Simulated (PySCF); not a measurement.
C₃H₁₀Si₂, SMILES [SiH3][C@H]1C[C@@H]1[SiH3].

The structure is a stationary point at ωB97X-D3(BJ)/def2-SVP. The structure was generated by enumeration; whether it is a known compound was not checked.

Two levels are set side by side: TDDFT-PBE/def2-SVPD (PySCF) and TDDFT-ωB97X/def2-SVPD (PySCF). Vertical, same geometry. The lowest singlet is HOMO→LUMO 99 % with PBE and HOMO→LUMO 73 %, HOMO→LUMO+2 14 % with the other functional; states are paired by order. Differences are taken from unrounded values.

```tsv
quantity	TDDFT-ωB97X	TDDFT-PBE	TDDFT-PBE minus TDDFT-ωB97X
lowest singlet excitation (eV)	8.22	6.76	-1.45
lowest triplet excitation (TDA) (eV)	7.95	6.59	-1.36
first bright state (f over 0.05) (eV)	8.47	7.12	-1.34
its oscillator strength	0.11	0.06	-0.05
```

A lower first singlet is the usual sign of a functional without exact exchange. Differences between two approximate levels are no errors against the true value.

Rough cost on one machine, each run with all the roots and properties that it gave: TDDFT-ωB97X against TDDFT-PBE about 20 times.
